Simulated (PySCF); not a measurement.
H3Si, charge +1, singlet, at a GFN2-xTB geometry (a state made from the parent by changing its charge); B3LYP/6-31G** (PySCF).

A correct input:

Input for PySCF:
```python
from pyscf import gto, scf, dft

mol = gto.Mole()
mol.atom = '''
    Si    0.00000000   -0.00000000   -0.00000000
    H    -0.00225122    1.46487536   -0.01035909
    H     1.26905148   -0.73079251   -0.03772063
    H    -1.26680026   -0.73408285    0.04807972
'''
mol.basis = '6-31g**'
mol.charge = 1
mol.verbose = 4
mol.build()

mf = dft.RKS(mol)
mf.xc = 'b3lyp'
mf.kernel()
```

It converges to -290.93520 Eh.

Edit:
```diff
 mf.xc = 'b3lyp'
+mf.disp = 'd3-bj'
 mf.kernel()
```

### Question
What happens when this is run?

### Answer
The dispersion key is misspelt. The program stops before any SCF cycle: `ValueError: Unknown dispersion version d3-bj.`.

Edit:
```diff
-    H    -0.00225122    1.46487536   -0.01035909
+H    -0.00101305    0.65919391   -0.00466159
```

### Question
What does the program do after this edit?

### Answer
Atom 2 was placed far too close to atom 1. The run ends without an error, but with the wrong result: -289.88172 Eh against -290.93520 Eh for the correct input (661.1 kcal/mol). Signs: nuclear repulsion 22.12 Eh in place of 15.80 Eh.

Edit:
```diff
 mol.charge = 1
+mol.spin = 1
 mol.build()
```

### Question
Predict the outcome of the edited job.

### Answer
spin was given the multiplicity 2S+1, but PySCF reads 2S. The program stops before any SCF cycle: `RuntimeError: Electron number 16 and spin 1 are not consistent`.

Edit:
```diff
-    H     1.26905148   -0.73079251   -0.03772063
+H     1.26905148   -0.73079251
```

### Question
What does the program do after this edit?

### Answer
The z coordinate of atom 3 was lost. The program stops before any SCF cycle: `ValueError: Coordinates error in H     1.26905148   -0.73079251`.
